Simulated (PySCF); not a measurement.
Species: C₃H₈GeSi.
Cartesian coordinates in Å at the GFN2-xTB level; atoms count from 1:
```
atom  x, y, z in Å
C1     2.5587    0.6877   -0.0489
Si2    1.3984   -0.0792    1.2426
C3    -0.2910   -0.2237    0.4909
C4    -1.3930   -0.3139   -0.0046
Ge5   -3.1173   -0.4622   -0.7667
H6     3.5656    0.7950    0.3456
H7     2.2159    1.6733   -0.3522
H8     2.6181    0.0716   -0.9420
H9     1.8522   -1.4261    1.6106
H10    1.2979    0.7829    2.4268
H11   -4.0504   -1.0490    0.2387
H12   -3.6031    0.8901   -1.1694
H13   -3.0564   -1.3458   -1.9677
```

The closed-shell SCF was solved with PySCF and density fitting under several settings on one GFN2-xTB geometry (grid level 2 and gas phase unless stated).

```tsv
settings	basis functions	SCF cycles	E (Eh)	HOMO (eV)	LUMO (eV)	dipole (D)
PBE0/pcSseg-1	156	12	-2484.7917	-7.94	-0.26	0.56
PBE0/def2-SVPD	186	11	-2484.6025	-7.94	-0.32	0.60
HCTH407/6-31G	83	12	-2486.2871	-6.64	-0.69	0.68
PBE0/def2-TZVP	226	11	-2485.0885	-7.91	-0.31	0.62
HCTH407/3-21G, energy threshold 1e-06 Eh, fitting basis def2-universal-jkfit	78	8	-2474.5026	-6.69	-0.67	0.63
OLYP/pcSseg-1, IEF-PCM acetonitrile, damping 0.1 at the start, DIIS from the seventh cycle	156	19	-2485.8715	-6.65	-0.93	0.72
```

**Question.** Estimate the rows for these settings: (1) PW91/pcSseg-1, IEF-PCM methanol, start guess huckel; (2) PBE0/ANO-RCC-VDZP, grid level 4; (3) X3LYP/pcseg-1, IEF-PCM chloroform, grid level 4.

**Answer.** 
```json
{"settings": "PW91/pcSseg-1, IEF-PCM methanol, start guess huckel", "basis functions": "156", "SCF cycles": "12", "E (Eh)": "-2485.4218", "HOMO (eV)": "-6.89", "LUMO (eV)": "-1.24", "dipole (D)": "0.73"}
{"settings": "PBE0/ANO-RCC-VDZP, grid level 4", "basis functions": "127", "SCF cycles": "12", "E (Eh)": "-2471.7562", "HOMO (eV)": "-7.81", "LUMO (eV)": "-0.22", "dipole (D)": "0.62"}
{"settings": "X3LYP/pcseg-1, IEF-PCM chloroform, grid level 4", "basis functions": "127", "SCF cycles": "12", "E (Eh)": "-2485.1725", "HOMO (eV)": "-7.75", "LUMO (eV)": "-0.33", "dipole (D)": "0.66"}
```

**Question.** Over all rows, what range does the HOMO–LUMO gap span?

**Answer.** From 5.65 eV (PW91/pcSseg-1, IEF-PCM methanol, start guess huckel) to 7.68 eV (PBE0/pcSseg-1). The functional of the narrowest has no exact exchange, that of the widest 25 % exact exchange.

**Question.** And the dipole moment?

**Answer.** From 0.56 D (PBE0/pcSseg-1) to 0.73 D (PW91/pcSseg-1, IEF-PCM methanol, start guess huckel); the largest is 1.30 times the smallest, and the median is 0.63 D.

**Question.** Compare two rows with the functional PBE0: PBE0/pcSseg-1 and PBE0/def2-SVPD. Which energy is lower, and by how much?

**Answer.** PBE0/pcSseg-1 (156 functions) lies 0.1892 Eh or 119 kcal/mol below PBE0/def2-SVPD (186 functions). The smaller set gives the lower energy; the two sets aren't nested, so the variational bound doesn't order them by size.

Cycle counts include a coarse-grid stage where the run had one. ANO-RCC sets were contracted for a scalar-relativistic Hamiltonian, but ran non-relativistically here. Geometry: GFN2-xTB; no vibrations or thermal averaging.

Timing: 9 timed runs behind this (inputs of 13 atoms) took 6.1 to 35 s of wall time each (median 16 s), on one thread of Arm Neoverse V1. For example: HCTH407/3-21G NMR shielding, 6.1 s; PW91/pcSseg-1 NMR shielding, 13 s; OLYP/pcSseg-1 NMR shielding, 14 s; TDDFT PBE0/def2-SVPD, 22 s; PBE0/def2-TZVP NMR shielding, 24 s; PBE0/ANO-RCC-VDZP NMR shielding, 35 s. Each time covers all that its run computed. The hosts were shared with other jobs.
